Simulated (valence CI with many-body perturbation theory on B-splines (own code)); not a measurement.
# No LXXXVIII in three bases

Computed by configuration interaction combined with many-body perturbation theory (CI+MBPT): five valence electrons over a frozen Dirac-Fock core [Ne], radial functions for each j: 9 s, 9 p, 8 d, 6 f, 3 g, 1 h, with the one-electron correlation potential Σ1, the two-electron term Σ2, the three-electron term Σ3, Breit, model QED; selected CI, second order for the rest, scaled by the run's own slope (own B-spline code, finite nucleus).

No measured spectrum was set against this ion. As an estimate, large intervals hold to a few tenths of a per cent, small ones and those within an open d or f shell to about a per cent. Among the levels kept, up to 1200 cm⁻¹ of a level comes from second order outside the variational space, and about a tenth of that is noise between levels of different J, which matters for small intervals.

The reference run has the lowest level (3s^2 3p1/2^2 3p3/2) J=3/2 and an ionisation energy of 12979.1 eV. Its largest variational space holds 20000 state functions.

Levels are named by their leading jj configuration (3d3/2^4 stands for four electrons in 3d with j = 3/2), which in mixed levels can hold well under half, so a name can repeat and another be missing. Letters in brackets count levels of one name in rising energy.

Changed runs:
A. basis 6 s, 6 p, 5 d, 3 f, 1 g
B. basis 5 s, 5 p, 4 d, 2 f

Excitation energies of the reference run in cm⁻¹, and shifts in cm⁻¹:

```csv
Level,Reference,A,B
(3s^2 3p1/2^2 3d3/2) J=3/2,2817380,+279,+705
(3s^2 3p1/2^2 3d5/2) J=5/2,5859090,+433,+1103
(3s^2 3p1/2 3p3/2^2) J=3/2,14140000,-92,-483
(3s^2 3p1/2 3p3/2^2) J=5/2,14265300,+89,+87
(3s^2 3p1/2 3p3/2^2) J=1/2,14460400,+45,+176
(3s 3p1/2^2 3p3/2^2) J=5/2,16564200,-148,-597
(3s^2 3p1/2 3p3/2 3d3/2) J=3/2 [a],16807400,-17,-344
(3s^2 3p1/2 3p3/2 3d3/2) J=5/2 [a],16901600,+190,+149
(3s 3p1/2^2 3p3/2^2) J=1/2,16904700,-41,-226
(3s^2 3p1/2 3p3/2 3d3/2) J=1/2 [a],16970100,+39,-73
(3s^2 3p1/2 3p3/2 3d3/2) J=3/2 [b],16990600,+131,+129
(3s^2 3p1/2 3p3/2 3d3/2) J=7/2,17036000,+443,+1037
Ionisation energy (eV),12979.1,-0.038,-0.16
```

Time and hardware: 3 timed runs behind this took 28 to 56 s of wall time each, on one thread of Arm Neoverse N1. The hosts were shared with other jobs, which can slow a run.
